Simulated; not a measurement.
The numbers below are computed, except where a source is named.
Exchange energies: the exact (Fock) value of the Kohn-Sham orbitals and density-functional approximations, in hartree. Species: Si2+ [Ne] 3s2; Rg [Rn] 5f14 6d10 7s1; Og [Rn] 5f14 6d10 7s2 7p6; Ge4+ [Ar] 3d10. Level of theory: non-relativistic Kohn-Sham, exchange-only PBE, spin-polarised, spherical densities, point nucleus (a radial shooting solver on a logarithmic mesh with Libxc functionals). Every spin shell is full or empty, so the densities are truly spherical. Functionals are evaluated on that one density, not self-consistently.

functional	Si2+	Rg	Og	Ge4+
exact	-19.7313	-586.827	-645.688	-76.2962
LDA	-18.089	-567.50	-624.89	-71.878
B88	-19.749	-586.96	-645.76	-76.407
PBE	-19.643	-584.77	-643.38	-76.026
PBEsol	-19.028	-577.47	-635.56	-74.335
revPBE	-19.735	-585.14	-643.76	-76.202
PW86	-19.869	-583.79	-642.20	-76.418
AM05	-18.310	-568.33	-625.75	-72.293
EV93	-20.053	-583.23	-641.59	-76.487
APBE	-19.879	-587.74	-646.56	-76.693
MS2	-19.777	-582.69	-641.07	-76.038
Tao-Mo	-19.737	-581.88	-640.23	-75.871

Run times: 4 timed runs behind this needed 0.17 to 0.53 s of wall time each, on one thread (processor not recorded).
